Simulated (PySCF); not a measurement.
Screening by computed properties: pick the candidate that meets the target.

All species are isolated and taken at one optimised geometry, non-relativistic unless stated; the electronic structure was computed with PySCF and density fitting.

The conformers computed, where there is a choice (atom-mapped SMILES and torsion angles):
- `[O:1]=[C:2]=[CH:3][OH:4]`: H–O4–C3–C2 -106°
- `[F:1][C:2]([F:3])([F:4])[S:5][CH:6]1[CH2:7][CH2:8]1`: F1–C2–S5–C6 66°, C2–S5–C6–C7 -73°
- `[SiH3:1][O:2][SiH2:3][GeH2:4][GeH3:5]`: Si1–O2–Si3–Ge4 -5°, O2–Si3–Ge4–Ge5 60°

(1) Wanted: lowest singlet excitation above 5.6 eV (TDDFT CAM-B3LYP/def2-SVPD) and electronic spatial extent ⟨r²⟩ about the centre of nuclear charge below 1060 bohr² (CAM-B3LYP/def2-SVPD), at PBE0-D3(BJ)/def2-SVP geometries. Which candidate meets both?
A. `[SiH3]c1ccccc1`
B. `FC(F)(F)SC1CC1`
C. `Bc1ccco1`
D. `O=C=CO`
E. `[NH3]->[Ti](<-[NH3])([F])([F])([F])[F]`

(2) Wanted: smallest rotational constant below 0.8 GHz (PBE0-D3(BJ)/def2-SVP) and HOMO–LUMO gap above 7.64 eV (CAM-B3LYP/def2-SVPD), at PBE0-D3(BJ)/def2-SVP geometries. Which candidate meets both?
A. `[NH3]->[Ti](<-[NH3])([F])([F])([F])[F]`
B. `[SiH3]O[SiH2][GeH2][GeH3]`
C. `O=C=CO`
D. `[SiH3]c1ccccc1`
E. `FC(F)(F)SC1CC1`
F. `BC1=CC=CO1`

(3) Wanted: lowest triplet excitation (Tamm–Dancoff) below 4.6 eV (TDA CAM-B3LYP/def2-SVPD) and dipole moment above 2.2 D (CAM-B3LYP/def2-SVPD), at PBE0-D3(BJ)/def2-SVP geometries. Which candidate meets both?
A. `[SiH3]c1ccccc1`
B. `O=C=CO`
C. `[NH3]->[Ti](<-[NH3])([F])([F])([F])[F]`
D. `Bc1ccco1`
E. `FC(F)(F)SC1CC1`

(4) Wanted: static isotropic polarisability above 63 au (CAM-B3LYP/def2-SVPD) and HOMO energy below -8.7 eV (CAM-B3LYP/def2-SVPD), at PBE0-D3(BJ)/def2-SVP geometries. Which candidate meets both?
A. `FC(F)(F)SC1CC1`
B. `[NH3]->[Ti](<-[NH3])([F])([F])([F])[F]`
C. `Bc1ccco1`
D. `O=C=CO`
E. `[SiH3]c1ccccc1`

Results:

(1) E. Computed values:
```
                               species  lowest singlet excitation  electronic spatial extent ⟨r²⟩ about the centre of nuclear charge
                                O=C=CO                    3.01 eV                                                          277 bohr²
                              Bc1ccco1                    4.94 eV                                                          477 bohr²
                        [SiH3]c1ccccc1                    5.36 eV                                                         1006 bohr²
                        FC(F)(F)SC1CC1                    5.75 eV                                                         1116 bohr²
[NH3]->[Ti](<-[NH3])([F])([F])([F])[F]                    6.07 eV                                                          923 bohr²
```

(2) B. Computed values:
```csv
species,smallest rotational constant,HOMO–LUMO gap
[SiH3]O[SiH2][GeH2][GeH3],0.541 GHz,9.21 eV
FC(F)(F)SC1CC1,1.068 GHz,9.83 eV
[SiH3]c1ccccc1,1.182 GHz,8.92 eV
[NH3]->[Ti](<-[NH3])([F])([F])([F])[F],1.653 GHz,10.21 eV
BC1=CC=CO1,2.648 GHz,7.58 eV
O=C=CO,4.308 GHz,7.70 eV
```

(3) D. Computed values:
```
                               species  lowest triplet excitation (Tamm–Dancoff)  dipole moment
                                O=C=CO                                   2.60 eV         2.15 D
                              Bc1ccco1                                   3.13 eV         2.30 D
                        [SiH3]c1ccccc1                                   4.01 eV         0.89 D
                        FC(F)(F)SC1CC1                                   5.22 eV         2.66 D
[NH3]->[Ti](<-[NH3])([F])([F])([F])[F]                                   5.83 eV         0.29 D
```

(4) A. Computed values:
```csv
species,static isotropic polarisability,HOMO energy
O=C=CO,32.6 au,-8.17 eV
[NH3]->[Ti](<-[NH3])([F])([F])([F])[F],60.0 au,-10.91 eV
Bc1ccco1,66.3 au,-8.48 eV
FC(F)(F)SC1CC1,68.6 au,-8.87 eV
[SiH3]c1ccccc1,96.1 au,-8.60 eV
```

Wall-clock times with 6 to 15 atoms in the input: PBE0-D3(BJ)/def2-SVP geometry optimisation (6 runs), 10 s to 3.9 min each; TDDFT CAM-B3LYP/def2-SVPD (6 runs), 16 s to 5.6 min each. They ran on one thread of Arm Neoverse N1 or Arm Neoverse V1 (where recorded). Each time covers all that its run computed. Some hosts were shared, so the times are rough.
